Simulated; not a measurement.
The numbers below are computed, except where a source is named.
Correlation energies from several functionals, in hartree. Species: Am+ [Rn] 5f7 7s1; Se4+ [Ar] 3d10 4s2; Al+ [Ne] 3s2. Code: a radial shooting solver on a logarithmic mesh with Libxc functionals. Model: non-relativistic Kohn-Sham, r2SCAN, spin-polarised, spherical densities, point nucleus; meta-GGA in the generalised Kohn-Sham scheme. Every spin shell is full or empty, so the densities are truly spherical. Functionals are evaluated on that one density, not self-consistently.

| functional | Am+ | Se4+ | Al+ |
|---|---|---|---|
| PW92 | -9.9789 | -2.8624 | -0.93086 |
| VWN5 | -10.019 | -2.8757 | -0.93526 |
| PZ | -9.9823 | -2.8596 | -0.92845 |
| Wigner | -4.9836 | -1.6154 | -0.61579 |
| PBE | -5.9513 | -1.4959 | -0.42370 |
| LYP | -5.1300 | -1.5122 | -0.48111 |
| P86 | -6.6725 | -1.7052 | -0.48134 |
| OP (B88) | -5.0431 | -1.4629 | -0.46356 |
| TPSS | -5.9470 | -1.5001 | -0.42829 |
| revTPSS | -5.9920 | -1.5207 | -0.44104 |
| SCAN | -6.0090 | -1.5046 | -0.42551 |
| B95 | -7.4316 | -1.8317 | -0.49552 |
| Tao-Mo | -5.8356 | -1.4318 | -0.38359 |

Cost: 3 timed runs behind this took 0.11 to 0.3 s of wall time each, on one thread (processor not recorded).
